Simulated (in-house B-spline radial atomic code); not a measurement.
Radial electron density of the protactinium ion Pa⁺, [Rn] 5f2 7s2. Level of theory: Dirac-Kohn-Sham LDA VWN5, spherical fractional occupations, Fermi nucleus of rms radius 5.69952 fm, inside a hard spherical wall at 1.95 bohr; calculated with a radial B-spline atomic code at the basis-set limit.

Columns: r (bohr), 4πr²n(r) (electrons per bohr), bar.

```
0.000324    4.359 #
0.000393    5.811 #
0.000476    7.691 ##
0.000578    10.16 ###
0.000701    13.33 ###
0.000851     17.4 ####
 0.00103    22.47 ######
 0.00125    28.89 #######
 0.00152    36.91 #########
 0.00184    46.39 ############
 0.00224    57.92 ###############
 0.00272    70.99 ##################
  0.0033    85.32 #####################
   0.004    100.2 #########################
 0.00485    114.7 #############################
 0.00589    127.4 ################################
 0.00714    136.3 ##################################
 0.00867    140.3 ###################################
  0.0105    138.8 ###################################
  0.0128    132.7 #################################
  0.0155      126 ################################
  0.0188    123.4 ###############################
  0.0228    129.4 ################################
  0.0277    144.9 ####################################
  0.0336    163.8 #########################################
  0.0407    175.3 ############################################
  0.0494      171 ###########################################
    0.06    154.1 #######################################
  0.0728    141.7 ####################################
  0.0883    148.5 #####################################
   0.107    166.2 ##########################################
    0.13    167.2 ##########################################
   0.158    138.6 ###################################
   0.191    108.8 ###########################
   0.232    107.4 ###########################
   0.282    121.3 ##############################
   0.342    112.5 ############################
   0.415    79.86 ####################
   0.503    53.07 #############
   0.611    42.06 ###########
   0.741     35.8 #########
   0.899    29.64 #######
    1.09    24.54 ######
    1.32    20.25 #####
    1.61    12.44 ###
    1.93  0.06606
```

On this grid the curve has 4 maxima, near 0.00867, 0.0407, 0.13, 0.282 bohr.

The 5f5/2 radial function P(r) = rR(r), positive near the nucleus, with its small component Q(r) (sign convention: Q ≈ (P' + κP/r)/2c):

```csv
r (bohr),P,Q
0.0188,0.001368,0.001526
0.0277,0.004993,0.00384
0.0407,0.01689,0.008759
0.06,0.05215,0.01768
0.0883,0.1383,0.02968
0.13,0.2985,0.03865
0.191,0.4808,0.03434
0.282,0.4926,0.01376
0.415,0.1282,-0.009245
0.611,-0.5187,-0.01946
0.899,-1.026,-0.01554
1.32,-0.9929,-0.005204
1.93,-0.0399,0.007049
```

Run time: the calculation behind this took 0.8 s of wall time on one thread (processor not recorded).
